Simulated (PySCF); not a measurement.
Two-component Hartree-Fock for At(58+) (astatine, charge +58)

Start: [Ar] 3d9; 3d3/2 filled at m_j = -3/2, -1/2, +1/2, +3/2; 3d5/2 filled at m_j = -3/2, -1/2, +1/2, +3/2, +5/2. Calculated with PySCF 2.14 in an uncontracted even-tempered set (15 s from 18 bohr⁻², ratio 2.8; 13 p from 23 bohr⁻², ratio 2.8; 8 d from 23 bohr⁻², ratio 2.8; 3 f from 82 bohr⁻², ratio 3): generalised Hartree-Fock with the X2C-1e Hamiltonian and a Gaussian nucleus; one run each with spin-orbit coupling (SO) switched off, then screened by Boettger's factors.

| spinor shell | electrons | ε, spin-free (eV) | ε, screened SO (eV) | weight of nominal j (screened SO) | rms radius, screened SO (bohr) |
| --- | --- | --- | --- | --- | --- |
| 1s1/2 | 2 | -99897.4 | -99850.4 | 1.000 | 0.0172 |
| 2s1/2 | 2 | -21136.3 | -21121.4 | 1.000 | 0.0693 |
| 2p1/2 | 2 | -18538.6 | -20445.6 | 1.000 | 0.0584 |
| 2p3/2 | 4 | -18538.6 | -17820.4 | 1.000 | 0.0669 |
| 3s1/2 | 2 | -7648.4 | -7644.1 | 1.000 | 0.173 |
| 3p1/2 | 2 | -6889.6 | -7353.6 | 1.000 | 0.165 |
| 3p3/2 | 4 | -6889.6 | -6710.7 | 1.000 | 0.181 |
| 3d3/2 | 4 | -6191.3 | -6271.9 | 0.999 | 0.156 |
| 3d5/2 | 5 | -6191.3 | -6135.4 | 0.999 | 0.160 |

| quantity | spin-free | screened SO |
| --- | --- | --- |
| E (hartree) | -19964.25031 | -20012.71662 |
| M_J | 5/2 | 5/2 |
| ⟨J²⟩ | 8.750 | 8.750 |
| ⟨L²⟩ | 6.000 | 6.115 |
| ⟨S²⟩ | 0.750 | 0.865 |

Each row is a mean over spinors that exchange with the open shell spreads, by up to 31.649 eV (3p3/2).

Breit and QED terms are absent; they matter most for the inner s and p1/2 levels.

Densities and radii are taken from the X2C orbitals without a picture-change correction, which distorts them close to the nucleus.

Without spin-orbit coupling the j labels of p, d and f shells carry no meaning; the spin-free column gives the mean over the occupied spinors of each nl shell.
